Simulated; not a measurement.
Consider the substitution at a C–C bond: `C=CCCCCCCCC` + `BO` → `BOCCC` + `C=CCCCCC`.

Isolated molecules relaxed with PBE0-D4/def2-TZVP; ΔE leaves out vibrations. CCSD(T)/CBS is the MP2 limit (def2-TZVPP, def2-QZVPP) plus CCSD(T) − MP2 in def2-TZVPP, frozen cores. This one scheme is used for every species. Functionals use def2-TZVPP. B3LYP here is the variant with VWN-RPA as its local correlation; programs differ in this. One conformer a species, not always the lowest.

`C=CCCCCCCCC`:

```xyz
30

C    -0.489   -2.751   -0.985
C    -0.769   -2.594    0.302
C     0.240   -2.406    1.384
C     0.053   -1.151    2.239
C     0.210    0.168    1.486
C    -1.067    0.670    0.822
C    -0.906    1.975    0.040
C    -0.654    1.799   -1.456
C     0.618    1.056   -1.845
C     1.898    1.772   -1.447
H     0.536   -2.740   -1.344
H    -1.267   -2.897   -1.724
H    -1.811   -2.610    0.619
H     1.243   -2.399    0.944
H     0.198   -3.278    2.050
H     0.789   -1.196    3.048
H    -0.930   -1.181    2.724
H     0.551    0.940    2.184
H     1.009    0.062    0.746
H    -1.815    0.809    1.611
H    -1.471   -0.101    0.158
H    -1.817    2.572    0.147
H    -0.108    2.576    0.491
H    -1.513    1.271   -1.886
H    -0.640    2.789   -1.928
H     0.613    0.913   -2.931
H     0.600    0.049   -1.415
H     1.977    1.895   -0.364
H     2.781    1.221   -1.779
H     1.942    2.770   -1.893
```

`BO`:

```xyz
5

B     0.236    0.344    0.057
O    -0.773   -0.390   -0.454
H     0.310    1.483   -0.301
H     1.014   -0.141    0.833
H    -0.787   -1.296   -0.135
```

`BOCCC`:

Cartesian coordinates in Å:
```
B -0.017 -1.860 1.886
O -0.720 -1.266 0.915
C -0.453 0.062 0.489
C 0.070 0.072 -0.929
C 0.289 1.486 -1.438
H -0.311 -2.988 2.159
H 0.867 -1.264 2.446
H 0.266 0.532 1.171
H -1.394 0.617 0.549
H -0.642 -0.459 -1.569
H 1.006 -0.494 -0.964
H 1.013 2.024 -0.820
H 0.669 1.481 -2.462
H -0.642 2.059 -1.433
```

`C=CCCCCC`:

```xyz
21

C     1.917    2.077    0.505
C     1.163    1.369    1.333
C     0.903   -0.096    1.227
C    -0.586   -0.432    1.124
C    -1.281    0.164   -0.095
C    -0.708   -0.265   -1.441
C    -0.739   -1.766   -1.679
H     2.066    3.143    0.639
H     2.419    1.613   -0.339
H     0.674    1.878    2.164
H     1.449   -0.504    0.371
H     1.305   -0.595    2.118
H    -0.702   -1.520    1.128
H    -1.092   -0.074    2.027
H    -2.342   -0.109   -0.057
H    -1.242    1.256   -0.029
H     0.319    0.102   -1.537
H    -1.275    0.237   -2.231
H    -0.392   -2.014   -2.685
H    -1.753   -2.161   -1.570
H    -0.100   -2.304   -0.973
```

```csv
level,ΔE (kJ/mol),difference from CCSD(T)/CBS
PBE-D4,19.5,-4.4
r2SCAN-D4,17.5,-6.4
PBE0-D4,21.6,-2.3
B3LYP-D4,15.7,-8.2
ωB97X-V,19.0,-4.9
ωB97M-V,21.9,-2.0
B2PLYP,11.7,-12.2
PBE,10.5,-13.4
r2SCAN,13.3,-10.6
PBE0,13.0,-10.9
B3LYP,2.9,-21.0
HF/def2-TZVPP,-1.7,-25.6
MP2/def2-TZVPP,29.2,5.3
SCS-MP2/def2-TZVPP,21.9,-2.0
CCSD/def2-TZVPP,20.6,-3.3
CCSD(T)/def2-TZVPP,23.2,-0.7
HF/def2-QZVPP,-2.2,-26.1
MP2/def2-QZVPP,29.5,5.6
SCS-MP2/def2-QZVPP,22.2,-1.7
HF/CBS(def2),-2.3,-26.2
MP2/CBS(def2),30.0,6.1
CCSD/CBS(def2),21.3,-2.6
CCSD(T)/CBS,23.9,0
```

Largest T1 diagnostic among the species: 0.014.

In def2-TZVPP, CCSD(T) changes the Hartree–Fock value by +24.8 kJ/mol (the triples alone add +2.6 kJ/mol) and MP2 changes it by +30.9 kJ/mol. The D4 term adds +12.8 kJ/mol with B3LYP and +8.5 kJ/mol with PBE0; it sums over pairs of atoms, weighted by their polarisabilities, and B3LYP, whose exchange is more repulsive, gets the larger term.

CCSD(T)/CBS has its own doubt, a few kJ/mol and more with outer-core shells, so smaller differences from it don't rank the levels.

Wall-clock times of runs on species here (5 to 30 atoms): B97M-V/def2-TZVPP single point, 2.5 s on 2 threads; PBE-D4/def2-TZVPP single point (4 runs), 0.75 to 11 s each on 2 to 4 threads, plus one NVIDIA H100 GPU for 2 of the runs; wB97X-V/def2-TZVPP single point (4 runs), 2.3 to 13 s each on 2 to 4 threads, plus one NVIDIA H100 GPU for 2 of the runs; PBE0-D4/def2-TZVP vibrational analysis, 13 s on 2 threads; PBE0-D4/def2-TZVP relaxation (4 runs), 3.9 to 63 s each on 2 to 4 threads, plus one NVIDIA H100 GPU for 2 of the runs; CCSD(T)/def2-TZVPP single point (4 runs), 2.5 s to 5.3 min each on 2 to 4 threads, plus one NVIDIA H100 GPU for 2 of the runs. They ran on AMD EPYC 7R13 or Arm Neoverse V2 (where recorded). Some hosts and some GPUs were shared, so the times are rough. The program was a development build.
